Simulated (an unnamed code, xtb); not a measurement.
Species: MnCl2, charge 0, multiplicity 6. The spin state was set by rule; other spins were not relaxed. SMILES: [Mn]([Cl])[Cl]

Atoms: Mn1, Cl2, Cl3. Bonds: Mn1-Cl2, Mn1-Cl3.

Optimised bond lengths (Å) and angles (degrees) at several levels: GFN-FF with xtb; r2SCAN/def2-TZVP with the unnamed code; B3LYP-D3(BJ)/def2-TZVP with the unnamed code; PBE0/def2-TZVP with the unnamed code; MP2/def2-TZVP with the unnamed code.

```tsv
coordinate	GFN-FF	r2SCAN/def2-TZVP	B3LYP-D3(BJ)/def2-TZVP	PBE0/def2-TZVP	MP2/def2-TZVP
Mn1-Cl2	2.071	2.171	2.189	2.181	2.217
Cl2-Mn1-Cl3	180.0	180.0	179.9	180.0	180.0
```
